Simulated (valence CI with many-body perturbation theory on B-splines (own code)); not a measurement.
Questions on Rn⁵⁵⁺

Level of theory: relativistic CI+MBPT: three valence electrons over a frozen Dirac-Fock core [Ar] 3d10, a basis of 11 s, 11 p, 10 d, 8 f, 5 g, 2 h functions for each j, with the one-electron correlation potential Σ1, the two-electron term Σ2, the three-electron term Σ3, Breit, model QED; selected CI, second order for the rest, scaled by the run's own slope (own B-spline code, finite nucleus).

The last digits are not significant, and no measured levels were compared; by estimate large intervals hold to a few tenths of a per cent, small ones and those within an open d or f shell to about a per cent.

Levels are named by their leading jj configuration (3d3/2^4 stands for four electrons in 3d with j = 3/2), which in mixed levels can hold well under half, so a name can repeat and another be missing.

Rates and lifetimes use the calculated energies. Strong lines usually hold to 10 to 20 %, long lifetimes can be off by a factor of two.

What is the ground level?

(4s^2 4p1/2) J=1/2, composition 100 % 4s2 4p 2P°, g = 0.655.

Among levels below 93.990 Ry, which E1 lines absorb most strongly from the ground level?

to (4s^2 4d3/2) J=3/2 at 2.919 nm, f = 0.903; to (4s 4p1/2 4p3/2) J=3/2 at 3.474 nm, f = 0.469; to (4s 4p1/2 4p3/2) J=1/2 at 3.451 nm, f = 0.414.

How well does LS coupling describe the low levels?

Among the lowest 20 levels the leading LS term, summed over configurations, holds 66 % on average. For single configurations the figures are 65 % in LS and 98 % in jj coupling. Terms mix most in the J = 3/2 level at 40.810 Ry, where the leading one holds 33 %.

Name the longest-lived excited levels whose lifetime is computed, and their main decay.

(4s 4p3/2 4d5/2) J=9/2 at 58.005 Ry lives 20.3 ns, mostly by M1 to (4s 4p1/2 4d5/2) J=7/2; (4s^2 4p3/2) J=3/2 at 16.128 Ry lives 9.42 ns, mostly by E1 to (4s 4p1/2^2) J=1/2.

What is the ionisation energy?

3511.5 eV; NIST lists 3510 ± 5 eV (theoretical).

Run time: the run behind this took 98 s on one thread of Arm Neoverse V1. The host was shared with other jobs.
